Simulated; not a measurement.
Task: All-electron calculation, scalar-relativistic Kohn-Sham, PBE, spin-polarised, spherical densities, point nucleus; open shells are filled with parallel spins first (spin-orbit coupling, left out, can overturn this in heavy ions). Program: a radial shooting solver on a logarithmic mesh with Libxc functionals. Each species is in its NIST ground configuration. Rank Fe, Hs, Ru, Os by mean radius of the outermost orbital (bohr), largest first.

Result: Ru 3.30, Fe 3.11, Os 3.10, Hs 2.85.

Run times: 8 timed runs behind this took 0.22 to 0.55 s of wall time each (median 0.35 s), on one thread (processor not recorded).
